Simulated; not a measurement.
`N#[C][AlH][Cl]` + `C=CCO[SiH3]` → `[SiH3]O[CH2][AlH][Cl]` + `C=CC#N`  (formal exchange of groups at the Al–C bond)

Calculated with an electronic-structure code (gas phase, PBE0-D4/def2-TZVP geometries, no zero-point term in ΔE). CCSD(T)/CBS adds triple-zeta CCSD(T) − MP2 to the extrapolated MP2 energy (def2 sets, frozen cores). This one scheme is used for every species. Functionals use def2-TZVPP. B3LYP here is the variant with VWN-RPA as its local correlation; programs differ in this. One conformer a species, not always the lowest.

```tsv
level	ΔE (kJ/mol)	difference from CCSD(T)/CBS
PBE-D4	29.6	-25.5
r2SCAN-D4	39.0	-16.1
PBE0-D4	37.9	-17.2
B3LYP-D4	47.0	-8.1
ωB97X-V	52.0	-3.1
ωB97M-V	50.7	-4.4
B2PLYP	55.5	0.4
PBE	32.7	-22.4
r2SCAN	39.6	-15.5
PBE0	40.7	-14.4
B3LYP	52.3	-2.8
HF/def2-TZVPP	81.9	26.8
MP2/def2-TZVPP	56.8	1.7
SCS-MP2/def2-TZVPP	61.8	6.7
CCSD/def2-TZVPP	61.5	6.4
CCSD(T)/def2-TZVPP	56.7	1.6
HF/def2-QZVPP	82.0	26.9
MP2/def2-QZVPP	56.0	0.9
SCS-MP2/def2-QZVPP	61.1	6.0
HF/CBS(def2)	82.0	26.9
MP2/CBS(def2)	55.3	0.2
CCSD/CBS(def2)	59.9	4.8
CCSD(T)/CBS	55.1	0
```

Largest T1 diagnostic among the species: 0.014.

The D4 term adds −5.3 kJ/mol with B3LYP and −2.8 kJ/mol with PBE0; it sums over pairs of atoms, weighted by their polarisabilities, and B3LYP, whose exchange is more repulsive, gets the larger term. In def2-TZVPP, CCSD(T) changes the Hartree–Fock value by −25.2 kJ/mol (the triples alone add −4.8 kJ/mol) and MP2 changes it by −25.1 kJ/mol. From PBE to PBE0 (25 % exact exchange), in def2-TZVPP and without D4, ΔE moves by +8.0 kJ/mol.

CCSD(T)/CBS has its own doubt, a few kJ/mol and more with outer-core shells, so smaller differences from it don't rank the levels.

Wall times of runs on species here (5 to 13 atoms): PBE-D4/def2-TZVPP single point (4 runs), 0.9 to 3 s each; r2SCAN-D4/def2-TZVPP single point (4 runs), 1.8 to 5.5 s each; wB97M-V/def2-TZVPP single point (4 runs), 3.1 to 13 s each; CCSD(T)/def2-TZVPP single point (4 runs), 12 s to 3.9 min each. They ran on 2 to 4 threads of various AMD EPYC and Arm Neoverse processors (where recorded). Some hosts were shared, and the program was a development build.
